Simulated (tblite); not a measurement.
Q: Write a Z-matrix for `C/C(C=O)=N/CO[SiH3]` as optimised with GFN2-xTB.

A: 
Z-matrix in Å and degrees, rows numbered from 1:
```
C 
C   1  1.4926
C   2  1.5029  1  114.55
O   3  1.2004  2  124.91  1    75.23
N   2  1.2608  1  120.29  3  -179.97
C   5  1.4159  2  121.15  1  -179.31
O   6  1.3959  5  113.49  2    -1.97
Si  7  1.6273  6  129.14  5   177.57
H   1  1.0891  2  109.93  3    59.93
H   1  1.0857  2  109.78  3  -179.08
H   1  1.0890  2  109.12  3   -58.26
H   3  1.1101  2  113.14  1   -98.70
H   6  1.0992  5  107.48  2   120.64
H   6  1.0996  5  107.27  2  -123.77
H   8  1.4503  7   99.64  6  -176.88
H   8  1.4640  7  110.37  6   -55.67
H   8  1.4669  7  109.24  6    63.73
```

The 2 C–N bonds span 1.261 Å (C2=N5, drawn double) to 1.416 Å (N5–C6, drawn single), a spread of 0.155 Å. Of the pairs four or more bonds apart, C3···O7 is among the closest relative to their van der Waals radii: 2.34 Å, 73 % of the sum of Bondi's values. Si8 (oxygen-bound silicon) is distorted tetrahedral (angles from 99.6° to 114.9°). The C–O distances run from 1.200 Å (C3=O4, drawn double) to 1.396 Å (C6–O7, drawn single), a spread of 0.196 Å.

Computed geometry: GFN2-xTB, gas phase.

Point group: C1 (no symmetry element, even within 0.4 Å). Its GFN2-xTB frequencies are all real (lowest 31 cm⁻¹). The numbers are those of one conformer (C1–C2–C3–O4 75°, C2–N5–C6–O7 -2°, N5–C6–O7–Si8 178°).

Wall-clock times with 17 atoms in the input: GFN2-xTB harmonic vibrations run, 0.99 s; GFN2-xTB geometry optimisation, 1.5 s. They ran on one thread of Arm Neoverse N1. Each time covers all that its run computed. The hosts were shared with other jobs, which can slow a run.
